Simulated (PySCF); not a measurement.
Isomers of C5H4FN. Computed with PBE0-D3(BJ)/def2-SVP geometry optimisation, gas phase (PySCF). One conformer each; no zero-point energy, no entropy. No frequencies were run at this level. Point groups hold within 0.08 Å.

Task: Order them by energy at this level, lowest first, and give relative energies in kJ/mol.
A. `N#C[C@H]1CC=C1F`
B. `[N:1]#[C:2][C:3]#[C:4][CH2:5][CH2:6][F:7]` with C4–C5–C6–F7 180°
C. `Fc1ccncc1`
D. `[CH:1]#[C:2][C@H:3]([C:4]#[N:5])[CH2:6][F:7]` with C2–C3–C6–F7 -61°
E. `CC(=C=CF)C#N`
F. `Fc1cccnc1` (3-fluoropyridine)
G. `[CH2:1]=[CH:2]/[CH:3]=[C:4](\[F:5])[C:6]#[N:7]` with C1–C2–C3–C4 -179°
H. `Fc1ccccn1` (2-fluoropyridine)
I. `[H]/[N:7]=[CH:6]\[C:4](=[CH:3]\[C:2]#[CH:1])[F:5]` with C3–C4–C6–N7 -5°

Result: H (0.0), C (22.0), F (30.2), G (205.8), A (219.0), B (266.0), E (273.3), D (314.4), I (336.4).

As drawn, the lowest has an aromatic ring, which the highest lacks; the highest has a C≡C bond, a C=N bond and an N–H bond, which the lowest lacks. Neighbours about 10 kJ/mol apart or less (Fc1ccncc1 and Fc1cccnc1; N#CC#CCCF and CC(=C=CF)C#N) can change places with a better method, another conformer or zero-point energy.

| SMILES | E (Eh) | E rel (kJ/mol) | dipole (D) | point group | A, B, C (MHz) |
| --- | --- | --- | --- | --- | --- |
| Fc1ccccn1 | -346.89962 | 0.0 | 3.12 | Cs | 5910, 2704, 1855 |
| Fc1ccncc1 | -346.89126 | 22.0 | 0.86 | C2v | 6028, 2591, 1812 |
| Fc1cccnc1 | -346.88810 | 30.2 | 1.98 | Cs | 5869, 2644, 1823 |
| C=C/C=C(\F)C#N | -346.82123 | 205.8 | 3.93 | Cs | 6948, 1415, 1176 |
| N#C[C@H]1CC=C1F | -346.81619 | 219.0 | 4.03 | C1 | 4305, 2327, 1643 |
| N#CC#CCCF | -346.79829 | 266.0 | 3.27 | Cs | 20546, 809.7, 786.8 |
| CC(=C=CF)C#N | -346.79551 | 273.3 | 3.69 | C1 | 4694, 1443, 1163 |
| C#C[C@H](C#N)CF | -346.77986 | 314.4 | 2.04 | C1 | 3257, 2229, 1387 |
| [H]/N=C\C(F)=C\C#C | -346.77147 | 336.4 | 1.70 | near Cs | 6520, 1554, 1255 |

Task: As an exercise, what shares would exp(−E/RT) give at 1000 K from these electronic energies alone (no entropy, no degeneracies)?

Result: RT = 8.314 kJ/mol: Fc1ccccn1 91.1 %, Fc1ccncc1 6.5 %, Fc1cccnc1 2.4 %, C=C/C=C(\F)C#N under 0.1 %, N#C[C@H]1CC=C1F under 0.1 %, N#CC#CCCF under 0.1 %, CC(=C=CF)C#N under 0.1 %, C#C[C@H](C#N)CF under 0.1 %, [H]/N=C\C(F)=C\C#C under 0.1 %.

Time and hardware: 9 timed runs behind this (PBE0-D3(BJ)/def2-SVP geometry optimisation; inputs of 11 atoms) needed 27 to 53 s of wall time each (median 37 s), on one thread of various Arm Neoverse processors (where recorded). Some hosts were shared, so the times are rough.
